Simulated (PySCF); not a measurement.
The aim was a calculation of C4H10O, charge -1, doublet, at the geometry of the source list (a state made from the parent by changing its charge; the spin is typed, not shown lowest) (in this run its highest filled SCF level lies above zero, so its values depend strongly on the basis, on diffuse functions most of all) with MP2/STO-3G in PySCF.

Input for PySCF:
```python
from pyscf import gto, scf, mp

mol = gto.Mole()
mol.atom = '''
C    -0.18130000   -1.37170000   -0.41920000
C    -0.10280000    0.01340000    0.23370000
C    -0.60290000    1.08240000   -0.74510000
C     1.33050000    0.31720000    0.66730000
O    -0.88430000    0.03680000    1.42120000
H     0.45550000   -1.41280000   -1.29840000
H     0.14380000   -2.13220000    0.28630000
H    -1.20370000   -1.59450000   -0.72170000
H    -0.57640000    2.06000000   -0.27040000
H     0.02290000    1.10570000   -1.63280000
H     0.02290000    1.10570000   -1.63280000
H    -1.62760000    0.87300000   -1.04940000
H     1.99610000    0.31760000   -0.19060000
H     1.66290000   -0.43240000    1.37960000
H     1.36720000    1.28890000    1.15100000
H    -1.79980000   -0.15130000    1.18840000
'''
mol.basis = 'sto-3g'
mol.charge = -1
mol.spin = 1
mol.verbose = 4
mol.build()

mf = scf.UHF(mol)
mf.kernel()

pt = mp.MP2(mf)
pt.kernel()
print('E(MP2) = %.10f' % pt.e_tot)
```

What the program printed (banner, timings and long lists left out):

```
Traceback (most recent call last):
  File "input.py", line 26, in <module>
  File "site-packages/pyscf/gto/mole.py", line 2604, in build
  File "site-packages/pyscf/gto/mole.py", line 2392, in nelec
RuntimeError: Electron number 44 and spin 1 are not consistent
Note mol.spin = 2S = Nalpha - Nbeta, not 2S+1
```

### Question
What went wrong, and how is it mended?

### Answer
The line of atom 10 was pasted twice. The program stops before any SCF cycle: `RuntimeError: Electron number 44 and spin 1 are not consistent`. Mend: delete the second copy.
```diff
-H     0.02290000    1.10570000   -1.63280000
```
The mended run converges to -229.03315 Eh.
